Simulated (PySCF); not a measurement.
Compound: C₂H₉ClFSi₃ (doublet state).
Z-matrix (Å and degrees, GFN2-xTB geometry), rows numbered from 1:
```
C 
C   1  1.5151
F   2  1.4024  1  108.29
Si  2  1.9301  1  114.32  3  -119.80
Si  4  2.3097  2  100.92  1    67.20
Si  5  2.3290  4  127.48  2    39.90
Cl  5  2.0878  4  106.09  2   168.98
H   1  1.0860  2  109.17  3  -176.82
H   1  1.0886  2  110.43  3    63.32
H   1  1.0890  2  110.83  3   -56.91
H   2  1.0936  1  109.78  3   113.70
H   4  1.4758  2  105.17  1   -52.24
H   4  1.4778  2  104.47  1  -161.32
H   6  1.4644  5  106.62  4   -65.12
H   6  1.4690  5  109.98  4   177.90
H   6  1.4678  5  117.45  4    55.68
```

The hyperfine couplings belong to this conformer and change with its torsions.

Identity: `C[C@H](F)[SiH2][Si]([SiH3])Cl` [radical].

Computed, not measured: UKS B3LYP, pcH-1 on C Cl F H Si, non-relativistic, mean-field spin-orbit, GIAO in PySCF 2.14.0. Isolated species at its GFN2-xTB geometry (one conformer only). Couplings are sensitive to structure, and on GFN2-xTB geometries they can be far from those on DFT ones, by a factor of two or more for some ions and for spin on atoms past the first row. The SCF solution wasn't tested for stability.

Task: Predict the first-order ENDOR lines of C1, C2, F3, H13, H14/H15/H16, H12, H8/H9/H10, Si4, Si6 and Cl7 under fast tumbling at B = 345.3 mT (X band).

Result: For S = 1/2 in fast tumbling each set of equivalent nuclei gives two lines, ν± = |νn ± a/2| to first order, with νn = g_N μN B/h and μN/h = 7.62259 MHz/T.

```csv
nuclei,isotope,g_N,νn (MHz),a_iso (MHz),lower line (MHz),upper line (MHz)
C1,13C,1.4048,3.70,2.52,2.44,4.96
C2,13C,1.4048,3.70,-1.37,3.01,4.38
F3,19F,5.2577,13.84,18.93,4.37,23.31
H13,1H,5.5857,14.70,58.93,14.76,44.17
H14/H15/H16,1H,5.5857,14.70,20.94,4.23,25.17
H12,1H,5.5857,14.70,5.19,12.11,17.30
H8/H9/H10,1H,5.5857,14.70,1.73,13.84,15.57
Si4,29Si,-1.1106,2.92,-37.95,16.05,21.90
Si6,29Si,-1.1106,2.92,-37.53,15.84,21.69
Cl7,35Cl,0.5479,1.44,7.85,2.48,5.36
```

The rows for 13C and 29Si, of low natural abundance, apply to labelled samples.

Task: Which pairs are centred on the nuclear Larmor frequency, and which on half the coupling?

Result: Centred on νn, since |a| < 2νn: C1, C2, F3, H14/H15/H16, H12 and H8/H9/H10. Centred on |a|/2 and split by 2νn: H13, Si4, Si6 and Cl7.

Task: At what field would the lower line of H14/H15/H16 fall to zero frequency?

Result: Where νn = |a|/2, that is B = 10.47 MHz/(5.5857 × 7.62259 MHz/T) = 246 mT, as far as first order holds there.

Class means assume fast exchange of nuclei equivalent by connectivity; if that motion is slow, each nucleus keeps its own coupling. The three 1H nuclei of mean +20.9 MHz run from -3.5 to 69.2 MHz in the frozen geometry.

Main isotope only: 35Cl (natural samples also hold 24 % 37Cl, magnetic too, which adds its own pattern).

Time: 2.2 min wall (with the writing of density and orbital grids); peak memory 1.1 GiB. Hardware: one thread, Arm Neoverse V2 (aarch64), no GPU, shared host.
